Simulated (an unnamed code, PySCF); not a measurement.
Gas-phase reaction in SMILES: C[SiH2]O[SiH3] → [CH2][SiH2]O[SiH3] + H atom (the C-H bond at the site shown breaks; other sites are not compared here)
Structures are relaxed separately at B3LYP-D3(BJ)/def2-TZVP in the unnamed code, one conformer each, not searched for the lowest. Frequencies are from the unnamed code or PySCF.
Geometry of the first species:
```
O
Si 1 1.6350
Si 1 1.6426 2 147.99
H 2 1.4788 1 108.37 3 -180.00
H 2 1.4822 4 109.45 1 -120.37
H 2 1.4822 4 109.45 5 -119.26
H 3 1.4842 1 109.05 2 59.08
H 3 1.4842 7 108.37 1 118.59
C 3 1.8611 7 110.64 8 121.47
H 9 1.0916 3 110.92 7 -179.92
H 9 1.0916 10 108.21 3 121.88
H 9 1.0927 10 108.11 11 116.87
```

Quantity: bond dissociation energy (enthalpy at 298 K, with B3LYP-D3(BJ) rigid-rotor harmonic-oscillator terms), in eV. Cores are frozen in the correlated levels unless marked. UHF or UKS for open shells. No spin-orbit coupling. No relativistic terms. CBS marks a two-point X^-3 extrapolation of the correlation energy; Hartree-Fock from the larger set.

| level | program | bond dissociation energy (eV) |
|---|---|---|
| HF/STO-3G | unnamed code | 4.52 |

### Question
Predict the CCSD(T)/CBS(cc-pV(T+d)Z,cc-pV(Q+d)Z) result (unnamed code).

### Answer
4.42 eV
